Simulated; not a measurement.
Th, configuration [Rn] 6d2 7s2. All-electron calculation, scalar-relativistic Kohn-Sham, r2SCAN, spin-polarised, spherical densities, finite nucleus; open shells are filled with parallel spins first (spin-orbit coupling, left out, can overturn this in heavy ions); meta-GGA in the generalised Kohn-Sham scheme; Fermi nuclear charge, rms radius 5.7848 fm; hard spherical wall at 5 bohr. Program: a radial shooting solver on a logarithmic mesh with Libxc functionals.

Unscreened Slater integrals over Kohn-Sham orbitals (eV). They are taken over the spin-up orbitals. Empty in this configuration: 7p.

integral     value
F0(7s,7s)   8.1059
F0(7s,6d)   8.5804
G2(7s,6d)   3.3463
F0(7s,6p)   9.3055
G1(7s,6p)   1.3513
F0(7s,6s)   9.6732
G0(7s,6s)  0.63904
F0(7s,7p)   7.9465
G1(7s,7p)   4.8816
F0(6d,6d)   9.3723
F2(6d,6d)   5.2599
F4(6d,6d)   3.6034
F0(6d,6p)   10.512
F2(6d,6p)   5.1961
G1(6d,6p)   5.7008
G3(6d,6p)   3.6049
F0(6d,6s)   11.006
G2(6d,6s)   2.8057
F0(6d,7p)   8.3825
F2(6d,7p)   4.1545
G1(6d,7p)   2.1664
G3(6d,7p)   1.9770
F0(6p,6p)   12.737
F2(6p,6p)   6.9439
F0(6p,6s)   13.911
G1(6p,6s)   8.6936
F0(6p,7p)   9.1692
F2(6p,7p)   3.6328
G0(6p,7p)  0.84095
G2(6p,7p)   1.2585
F0(6s,6s)   15.654
F0(6s,7p)   9.6073
G1(6s,7p)   1.6474
F0(7p,7p)   7.8411
F2(7p,7p)   4.3023

Derived for the open shells (J is the average intra-shell exchange parameter used in DFT+U). 6d: Racah B = F2/49 - 5 F4/441 = 0.06649 eV, C = 35 F4/441 = 0.2860 eV, C/B = 4.30, F4/F2 = 0.685, J = (F2 + F4)/14 = 0.6331 eV.

Time and hardware: the calculation behind this needed 0.29 s of wall time on one thread (processor not recorded).
